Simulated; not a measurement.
The same ligand exchange along the group Mg, Zn, Cd.

Calculated with an electronic-structure code (gas phase, PBE0-D4/def2-TZVP geometries, no zero-point term in ΔE). CBS: MP2 limit from def2 TZ/QZ plus the TZ coupled-cluster correction, frozen cores. This one scheme is used for every species. DFT in def2-TZVPP. Elements past krypton have def2 core potentials. For Cd, Mg outer-core shells are correlated without core-valence functions, which leaves a few kJ/mol of doubt a bond. Scalar relativity is left out up to krypton. One conformer a species, not always the lowest.

```json
{"reaction": "`[Cl][Mg][Cl]` + CH₃SH → `C[S][Mg][Cl]` + HCl", "ωB97M-V (kJ/mol)": "86", "revPBE-D4 (kJ/mol)": "77", "CCSD/CBS(def2) (kJ/mol)": "86", "CCSD(T)/CBS(def2) (kJ/mol)": "83"}
{"reaction": "`[Cl][Zn][Cl]` + CH₃SH → `C[S][Zn][Cl]` + HCl", "ωB97M-V (kJ/mol)": "46", "revPBE-D4 (kJ/mol)": "35", "CCSD/CBS(def2) (kJ/mol)": "49", "CCSD(T)/CBS(def2) (kJ/mol)": "46"}
{"reaction": "`[Cl][Cd][Cl]` + CH₃SH → `C[S][Cd][Cl]` + HCl", "ωB97M-V (kJ/mol)": "40", "revPBE-D4 (kJ/mol)": "28", "CCSD/CBS(def2) (kJ/mol)": "41", "CCSD(T)/CBS(def2) (kJ/mol)": "37"}
```

Largest T1 diagnostic: 0.013, for `C[S][Zn][Cl]`.

Wall-clock times of runs on species here (2 to 7 atoms): revPBE-D4/def2-TZVPP single point (8 runs), 0.2 to 3.8 s each; PBE0-D4/def2-TZVP vibrational analysis (8 runs), 1.5 s to 3.4 min each. They ran on 2 to 4 threads of Arm Neoverse V2 or Intel Xeon 6975P-C (where recorded). Some hosts were shared, so the times are rough. The program was a development build.
